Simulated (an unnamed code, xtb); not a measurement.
**C5H11Ga: which of two structures lies lower**

Structure I is `[CH3][GaH][CH]=C(C)C`, a singlet and structure II is a singlet given by its coordinates. Both are isolated molecules in the gas phase, relaxed with r2SCAN-D4/def2-SVP; the shapes shown needn't be the lowest conformers.

I (Å):

```xyz
17

C     1.7271    2.6400    0.4838
C     0.8901   -0.6335   -0.3517
C     0.8239   -1.2261    0.8679
C     0.4833   -2.6826    1.0315
C     1.0777   -0.5092    2.1640
Ga    1.3042    1.2126   -0.8089
H     2.6162    2.3795    1.0834
H     1.9232    3.5988   -0.0192
H     0.8970    2.7890    1.1951
H     1.2919    1.5542   -2.3452
H     0.6762   -1.2991   -1.2025
H     1.2960   -3.2170    1.5552
H     0.3041   -3.1778    0.0669
H    -0.4159   -2.8044    1.6614
H     1.9051   -0.9889    2.7164
H     0.1938   -0.5766    2.8229
H     1.3240    0.5503    2.0211
```

II (Å):

```xyz
17

C    -0.2379    1.4157    0.1143
C     0.0558   -0.0724    0.3274
C     1.0169   -0.3041    1.5126
C     2.4481    0.1838    1.3082
C     0.5475   -0.7635   -0.9575
Ga    1.1184   -2.7158   -0.7366
H    -0.9986    1.5547   -0.6705
H     0.6652    1.9590   -0.2104
H    -0.6098    1.8966    1.0359
H    -0.9013   -0.5496    0.6183
H     1.0378   -1.3899    1.7436
H     0.5946    0.1753    2.4147
H     3.0584    0.0026    2.2068
H     2.4853    1.2647    1.0984
H     2.9449   -0.3299    0.4682
H    -0.2384   -0.7133   -1.7391
H     1.4104   -0.2098   -1.3852
```

Close contacts (Å): C1–C2 1.53, C2–C3 1.54, C2–C5 1.54, C3–C4 1.53, C5–Ga6 2.05, C1–H7 1.10, C1–H8 1.10, C1–H9 1.10, C2–H10 1.11, C3–H11 1.11, C3–H12 1.11, C4–H13 1.10, C4–H14 1.10, C4–H15 1.10, C5–H16 1.11, C5–H17 1.11.

Runs give these differences E(II) − E(I): GFN2-xTB −28.79 kcal/mol; HF/STO-3G +5.22 kcal/mol (at GFN2-xTB geometries); r2SCAN-D4/def2-SVP//GFN2-xTB −2.75 kcal/mol.

Question: Estimate which is lower in electronic energy at CCSD(T)/def2-SVP + ΔMP2/def2-TZVPP, and by roughly how much.

Answer: Too close to call at this level: CCSD(T)/def2-SVP + ΔMP2/def2-TZVPP gives E(II) − E(I) = −1.72 kcal/mol.

The same difference at several levels:

| level | geometry | E(II) − E(I) (kcal/mol) | departure from the last row (kcal/mol) | job, with rough time for the two |
| --- | --- | --- | --- | --- |
| GFN2-xTB | GFN2-xTB | −28.79 | −27.07 | optimisation |
| HF/STO-3G | GFN2-xTB | +5.22 | +6.95 | single point, 2.3 s |
| r2SCAN-D4/def2-SVP//GFN2-xTB | GFN2-xTB | −2.75 | −1.03 | single point, 5.1 s |
| r2SCAN-D4/def2-SVP | r2SCAN-D4/def2-SVP | −1.78 | −0.06 | optimisation, 85 s |
| HF/def2-SVP | r2SCAN-D4/def2-SVP | −2.65 | −0.93 | part of the CCSD(T) run |
| MP2/def2-SVP | r2SCAN-D4/def2-SVP | −3.16 | −1.43 | part of the CCSD(T) run |
| CCSD(T)/def2-SVP | r2SCAN-D4/def2-SVP | −5.67 | −3.95 | single point |
| CCSD(T)/def2-SVP + ΔMP2/def2-TZVPP | r2SCAN-D4/def2-SVP | −1.72 |  | single point, 1.9 min |

HF/STO-3G puts the two in the other order. The largest departure from CCSD(T)/def2-SVP + ΔMP2/def2-TZVPP is that of GFN2-xTB, 27.07 kcal/mol. The last row adds to CCSD(T) the change of the MP2 difference between the two basis sets, here +3.95 kcal/mol, a large step that makes the value less sure.

With thermal terms from frequencies at re-optimised GFN2-xTB minima (ideal gas, soft modes damped towards free rotors, one conformer each, 298.15 K, 1 atm): the zero-point term adds +6.90 kcal/mol; ΔH is +3.93 and ΔG +6.57 kcal/mol.

The correlated steps freeze 14 core orbitals; the filled d shell of Ga is correlated, in a basis made for valence electrons. Programs: unnamed code, xtb 6.7.1; the last row on 4 threads of Arm Neoverse V1 on a shared host.
